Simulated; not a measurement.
Cost and result up the ladder for the cluster GeC₅ (6 atoms). The state is a singlet with charge 0. Geometry: PBE-D4/def2-SVP.

Cartesian coordinates in Å:
```
Ge 0.8925 -2.5819 -0.4813
C 0.5673 -0.6879 -0.8345
C -0.9249 2.6798 0.5006
C -0.5102 1.4768 0.2756
C 0.0545 -1.1135 0.4980
C -0.0792 0.2267 0.0416
```

The program on 4 threads of Arm Neoverse V2 on a shared host. Times are rough, and most runs start from the orbitals of an earlier one. No level here is sound enough to serve as a yardstick. Binding counts from free atoms at the same level (Ge triplet, C triplet; other spins of the atoms weren't run), without zero-point energy or a counterpoise term.

Correlated methods freeze 14 core orbitals; core or outer-core shells of Ge are correlated, in sets that lack core-valence functions. Another isomer (singlet) lies 0.23 eV lower at PBE0-D4/def2-TZVP; other spin states weren't run for this one.

Run but left out: B2PLYP/def2-TZVP (restricted singlet, unstable in another Hartree–Fock run and untested here).

Correlated methods converge slowly with the basis.

```tsv
level	functions	wall time	binding energy per atom (eV)	remarks
PBE-D4/def2-SVP	102	0.7 s	5.40	restricted SCF unstable in HF
PBE0-D4/def2-SVP	102	1.1 s	5.12	restricted SCF unstable in HF
BLYP-D4/def2-TZVP	203	1.7 s	5.05	restricted SCF unstable in HF
PBE-D4/def2-TZVP (with forces)	203	1.8 s	5.33	restricted SCF unstable in HF
MP2/def2-TZVP	203	2.6 s	5.02	restricted SCF unstable
CAM-B3LYP-D4/def2-TZVP	203	2.8 s	4.87	restricted SCF unstable in HF
PBE0-D4/def2-TZVP	203	3.4 s	5.06	restricted SCF unstable in HF
r2SCAN-D4/def2-TZVP	203	3.4 s	5.01	restricted SCF unstable in HF
CCSD(T)/def2-TZVPP	203	79 s	4.72	restricted SCF unstable
```
